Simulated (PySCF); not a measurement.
Positional isomers: quinoline boryl+boryl. Gas-phase values, no solvent. One relaxed conformer stands for each flexible species; it need not be the lowest. Strings in code marks are SMILES.

Quantity: electronic energy of isomers of C9H9B2N relative to `Bc1ccc2ncc(B)cc2c1`, in eV.

Case: `Bc1ccc2ccc(B)nc2c1`. Geometry of `Bc1ccc2ccc(B)nc2c1` (neutral, multiplicity 1, Å):

```xyz
21

B      3.7715     0.6913    -0.7094
C      2.3904     0.1304    -0.3011
C      2.2538    -1.1554     0.3327
C      1.0203    -1.6632     0.6996
C     -0.1680    -0.9135     0.4564
C     -1.4699    -1.3679     0.8037
C     -2.5581    -0.5605     0.5228
C     -2.3747     0.7190    -0.1093
B     -3.5873     1.6434    -0.4318
N     -1.1476     1.1644    -0.4451
C     -0.0677     0.3835    -0.1778
C      1.2239     0.8694    -0.5409
H      4.7835     0.0477    -0.4977
H      3.8503     1.7808    -1.2453
H      3.1654    -1.7425     0.5253
H      0.9365    -2.6495     1.1831
H     -1.5917    -2.3500     1.2881
H     -3.5788    -0.8831     0.7781
H     -3.4022     2.7197    -0.9588
H     -4.7145     1.2774    -0.1510
H      1.2649     1.8586    -1.0217
```

Q: What is the computed electronic energy of isomers of C9H9B2N relative to `Bc1ccc2ncc(B)cc2c1` (B3LYP/6-311+G** // PBE-D3(BJ)/def2-SVP (PySCF))?

A: 0.225 eV.
